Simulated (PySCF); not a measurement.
Dipole moment of molecules with a metal or metalloid centre, at PBE and at PBE0.

Values in D, from PySCF. Where two bases are given, the first is that of PBE. PBE0 is a level with its own limits.

```
system                            basis   PBE  PBE0  PBE − PBE0
----------------------------  ---------  ----  ----  ----------
Si(F)2 singlet                def2-TZVP  1.18  1.30       -0.12
In(H)(Et)2 singlet            def2-TZVP  0.99  0.96        0.04
Se(NH2)2 singlet              def2-TZVP  2.84  2.88       -0.04
Al(Vi)(OH)(OEt) singlet       def2-TZVP  0.76  0.79       -0.02
W(O)2(Cl)2 singlet            def2-TZVP  1.77  1.90       -0.13
In(F)(Et)2 singlet            def2-TZVP  3.53  3.71       -0.19
C[SiH](C)C#C[SiH2]Cl singlet  def2-TZVP  1.50  1.50        0.00
CO[Si](OC)(OC)OB(O)O singlet   def2-SVP  1.98  2.05       -0.07
B(F)(Cl)2(OH2) singlet        def2-TZVP  4.77  4.88       -0.12
C[SiH2]O[SiH3] singlet        def2-TZVP  0.94  0.93        0.01
Si(F)(SH)3 singlet            def2-TZVP  0.46  0.45        0.00
Os(Cp)2 singlet                def2-SVP  0.00  0.00        0.00
Ga(Et)(OMe)(OEt) singlet       def2-SVP  0.93  1.06       -0.13
Be(OH)2 singlet               def2-TZVP  1.92  2.01       -0.09
Al(Cl)(OH)(OSiH3) singlet     def2-TZVP  1.99  2.09       -0.11
In(GeH3)3 singlet             def2-TZVP  0.05  0.06       -0.01
Al(H)(Me)(nBu) singlet         def2-SVP  0.84  0.79        0.04
Si(H)2(Vi)(NMe2) singlet       def2-SVP  0.92  0.93        0.00
Mg(SH)(GeH3) singlet          def2-TZVP  0.90  0.96       -0.06
Sn(H)(F)2(Et) singlet         def2-TZVP  4.05  4.25       -0.19
Cd(F)(Me) singlet             def2-TZVP  3.23  3.31       -0.08
Al(OAc)(OH)(OMe) singlet      def2-TZVP  0.93  0.99       -0.06
Si(Me)(OH)2(OMe) singlet      def2-TZVP  1.40  1.48       -0.08
Mg(Me)2 singlet               def2-TZVP  0.00  0.00        0.00
```

The mean difference from PBE0 is -0.06 D (median -0.06) and the mean absolute one 0.07 D (median 0.06); PBE lies above in 5 and below in 19 of 24 cases. It is closest for Os(Cp)2 singlet (0.00), Mg(Me)2 singlet (0.00), Si(F)(SH)3 singlet (0.00) and furthest off for Sn(H)(F)2(Et) singlet (-0.19), In(F)(Et)2 singlet (-0.19), Ga(Et)(OMe)(OEt) singlet (-0.13).
